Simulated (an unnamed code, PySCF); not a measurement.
C2H8OSi2, SMILES C=CO[SiH2][SiH3]. Atoms are numbered in the order given.

```xyz
13

C      1.6476    -1.4973     0.3849
C      1.9376    -0.3909    -0.3070
O      1.2808     0.7827    -0.2628
Si    -0.2140     1.0547     0.4799
Si    -1.8425    -0.4233    -0.3589
H      0.8240    -1.5476     1.1030
H      2.2574    -2.3914     0.2515
H      2.7841    -0.3567    -1.0021
H     -0.5415     2.4657     0.1372
H     -0.0900     0.9242     1.9657
H     -3.1871     0.2075    -0.1717
H     -1.6123    -0.6452    -1.8186
H     -1.8360    -1.7372     0.3520
```
Charge 0, spin multiplicity 1.

Coordinates come from a PBE0-D3(BJ)/def2-SVP optimisation. One conformer was computed; it need not be the lowest.

Two levels are set side by side: PBE-D3(BJ)/def2-SVP (unnamed code) and PBE0-D3(BJ)/def2-SVP (unnamed code). Each level has its own optimised geometry; the coordinates shown are those of the second. Frequencies come from the Hessian of PySCF at each geometry. Differences are taken from unrounded values.

| quantity | PBE0-D3(BJ) | PBE-D3(BJ) | PBE-D3(BJ) minus PBE0-D3(BJ) |
|---|---|---|---|
| mean bond length (Å) | 1.456 | 1.467 | 0.011 |
| bond C1–C2 (Å) | 1.337 | 1.348 | 0.011 |
| bond C2–O3 (Å) | 1.346 | 1.358 | 0.013 |
| bond O3–Si4 (Å) | 1.691 | 1.710 | 0.019 |
| bond Si4–Si5 (Å) | 2.354 | 2.362 | 0.009 |
| bond C1–H6 (Å) | 1.094 | 1.102 | 0.008 |
| bond C1–H7 (Å) | 1.090 | 1.098 | 0.008 |
| bond C2–H8 (Å) | 1.096 | 1.104 | 0.009 |
| bond Si4–H9 (Å) | 1.489 | 1.499 | 0.011 |
| bond Si4–H10 (Å) | 1.497 | 1.508 | 0.012 |
| bond Si5–H11 (Å) | 1.497 | 1.507 | 0.010 |
| bond Si5–H12 (Å) | 1.494 | 1.504 | 0.010 |
| bond Si5–H13 (Å) | 1.494 | 1.504 | 0.010 |
| highest harmonic wavenumber (cm⁻¹) | 3287 | 3194 | -92 |
| mean harmonic wavenumber (cm⁻¹) | 1188 | 1147 | -41 |
| zero-point energy (kcal/mol) | 56.07 | 54.13 | -1.94 |

GGA bonds tend to be longer and softer than those of functionals with exact exchange. Differences between two approximate levels are no errors against the true value.
